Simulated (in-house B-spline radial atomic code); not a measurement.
Whole-atom quantities along the 94-electron series, configuration [Rn] 5f8. Computed with a radial B-spline atomic code at the basis-set limit: non-relativistic Hartree-Fock, average of the configuration, point nuclei.

For ions that NIST doesn't list, the configuration is carried over from the isoelectronic series.

This level leaves out relativity, spin-orbit splitting included, which matters for heavy ions.

```csv
ion,Z,E/Z² (Eh),Σ<r²> (bohr²),n(0)/Z³ (bohr⁻³),Lamb diamagnetic shielding (ppm),repulsion over attraction
Cm2+,96,-3.0807,57.351,0.72272,12450.7,0.15672
Bk3+,97,-3.0926,52.165,0.72299,12618.9,0.15605
Cf4+,98,-3.1043,47.954,0.72325,12786.6,0.15535
Es5+,99,-3.1159,44.423,0.72352,12953.9,0.15461
Fm6+,100,-3.1273,41.399,0.72378,13121,0.15384
Md7+,101,-3.1387,38.767,0.72403,13287.8,0.15306
No8+,102,-3.1498,36.448,0.72428,13454.4,0.15226
Lr9+,103,-3.1608,34.383,0.72453,13620.8,0.15145
Rf10+,104,-3.1717,32.531,0.72478,13787.1,0.15063
Db11+,105,?,?,?,?,?
Sg12+,106,-3.1931,29.335,0.72526,14119.3,0.14897
Bh13+,107,-3.2036,27.944,0.7255,14285.2,0.14814
Hs14+,108,-3.2139,26.668,0.72573,14451,0.1473
Mt15+,109,-3.2241,25.491,0.72596,14616.8,0.14646
Ds16+,110,?,?,?,?,?
Rg17+,111,-3.2442,23.393,0.72641,14948,0.14477
Cn18+,112,-3.254,22.453,0.72664,15113.6,0.14393
Fl20+,114,?,?,?,?,?
Mc21+,115,-3.2828,19.989,0.72728,15609.9,0.14143
Lv22+,116,-3.2921,19.267,0.72749,15775.2,0.1406
Ts23+,117,-3.3013,18.588,0.7277,15940.5,0.13977
Og24+,118,-3.3104,17.948,0.72791,16105.7,0.13895
```

Task: Fill in the row of Db11+.

Result: E/Z² (Eh): -3.1825; Σ<r²> (bohr²): 30.857; n(0)/Z³ (bohr⁻³): 0.72502; Lamb diamagnetic shielding (ppm): 13953.2; repulsion over attraction: 0.14981.

Task: Fill in the row of Ds16+.

Result: E/Z² (Eh): -3.2342; Σ<r²> (bohr²): 24.403; n(0)/Z³ (bohr⁻³): 0.72619; Lamb diamagnetic shielding (ppm): 14782.4; repulsion over attraction: 0.14561.

Task: Fill in the row of Fl20+.

Result: E/Z² (Eh): -3.2733; Σ<r²> (bohr²): 20.757; n(0)/Z³ (bohr⁻³): 0.72707; Lamb diamagnetic shielding (ppm): 15444.5; repulsion over attraction: 0.14226.

Task: With what power of Z does the column «Σ<r²> (bohr²)» change over this range?

Result: A fit of the logarithm of its size against log Z from Z = 96 to 118 has slope -5.43. Unscreened non-relativistic hydrogenic orbitals would give -2.

Run times: 22 timed runs behind this needed 0.08 to 0.18 s of wall time each (median 0.11 s), on one thread (processor not recorded).
